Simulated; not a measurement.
C2H5ClFIn, SMILES `C[CH2][In]([F])[Cl]`. The species carries charge 0 and has multiplicity 1. In: def2 effective core potential.

```xyz
10

C     0.0905   -0.2451    1.4050
C    -0.5671    0.4588    0.2289
In    0.2888   -0.0488   -1.6673
F     1.7769   -1.3080   -1.7677
Cl   -0.2409    0.6570   -3.8115
H     0.0105   -1.3310    1.3303
H    -0.3875    0.0560    2.3422
H     1.1520   -0.0048    1.4864
H    -0.4932    1.5459    0.3058
H    -1.6299    0.2200    0.1479
```

Question: List the harmonic frequencies (cm⁻¹, unscaled) at PBE0-D4/def2-TZVP. (Estimate.)

Answer: Computed: 18, 56, 102, 125, 226, 236, 361, 499, 582, 653, 955, 975, 1052, 1203, 1253, 1415, 1453, 1490, 1493, 3046, 3075, 3115, 3117, 3140.

Question: Is this a minimum?

Answer: Yes, all 24 modes are real.

Question: Give the ideal-gas thermochemistry at 298.15 K and 1 bar (rigid rotor, harmonic oscillator; point group Cs, symmetry number 1).

Answer: Zero-point energy 177.3 kJ/mol; H(298) − E = 200.9 kJ/mol; entropy 396.7 J/(mol·K), of which translation 174.8, rotation 118.5, vibration 103.3; G(298) − E = 82.6 kJ/mol. Modes under 100 cm⁻¹ are hindered rotations or soft bends, so the harmonic entropy is rough.

Wall times of runs on this molecule (10 atoms): PBE0-D4/def2-TZVP relaxation, 91 s; PBE0-D4/def2-TZVP vibrational analysis, 3.2 min. They ran on 4 threads of Arm Neoverse V2. The hosts were shared, so the times are rough. The program was a development build.
